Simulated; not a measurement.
Program: an electronic-structure code. Geometries: PBE0-D4/def2-TZVP. ΔE: electronic, gas phase. CCSD(T)/CBS adds triple-zeta CCSD(T) − MP2 to the extrapolated MP2 energy (def2 sets, frozen cores). Functionals use def2-TZVPP. B3LYP here is the variant with VWN-RPA as its local correlation; programs differ in this. Each species was taken in one conformer, which may not be the lowest.

Consider the formal exchange of groups at the Si–C bond: `CB(C)C[SiH3]` + `CCCCl` → `CC([SiH3])CCl` + `CB(C)C`.

**Question.** Is it downhill or uphill in electronic energy at CCSD(T)/CBS, and by how much? (Estimate.)

**Answer.** Computed: Uphill: ΔE = +0.26 eV.

**Question.** What do these levels give: PBE-D4, r2SCAN-D4, B3LYP-D4, PBE, r2SCAN, PBE0, HF/def2-TZVPP, HF/def2-QZVPP, MP2/def2-QZVPP, SCS-MP2/def2-QZVPP, HF/CBS(def2), MP2/CBS(def2)? (Estimate.)

**Answer.** The calculation gave: PBE-D4 0.25, r2SCAN-D4 0.26, B3LYP-D4 0.26, PBE 0.25, r2SCAN 0.26, PBE0 0.27, HF/def2-TZVPP 0.30, HF/def2-QZVPP 0.30, MP2/def2-QZVPP 0.26, SCS-MP2/def2-QZVPP 0.26, HF/CBS(def2) 0.30, MP2/CBS(def2) 0.26 eV.

Largest T1 diagnostic among the species: 0.010.

In def2-TZVPP, CCSD(T) changes the Hartree–Fock value by −0.04 eV (the triples alone add −0.01 eV) and MP2 changes it by −0.04 eV.

Wall times of runs on species here (11 to 16 atoms): PBE-D4/def2-TZVPP single point (4 runs), 1.2 to 3.8 s each; CCSD(T)/def2-TZVPP single point (4 runs), 26 s to 19 min each. They ran on 2 to 4 threads of various Arm Neoverse and Intel Xeon processors. The hosts were shared, and the program was a development build.
